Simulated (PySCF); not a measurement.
Input for PySCF:
```python
from pyscf import gto, scf, dft, tdscf

mol = gto.M(
    atom='''
B    -0.56361762   -0.36062484   -0.41041881
C    -0.45616936    1.14212024   -0.41206449
C    -0.35726987    2.34356575   -0.40345456
H    -0.27755884    3.39259768   -0.40101041
Cl    0.55157698   -1.26994903    0.49206126
H    -1.40052630   -0.91445595   -1.01882259
''',
    basis='6-31g',
    verbose=3,
)

mf = dft.RKS(mol)
mf.xc = 'lc_wpbe'
mf.kernel()
td = mf.TDA()
td.nstates = 5
td.kernel(x0=td.get_init_guess(mf, 13), nstates=5)
td.analyze()
```

What does this run give for the number of basis functions, excitation energies found, lowest excitation energy found, total energy, HOMO-LUMO gap?


| Quantity | Result |
|---|---|
| number of basis functions | 44 |
| excitation energies found | 4.78, 5.58, 5.99, 7.37, 8.15 eV |
| lowest excitation energy found | 4.78 eV |
| total energy | -562.1480 Eh |
| HOMO-LUMO gap | 11.37 eV |
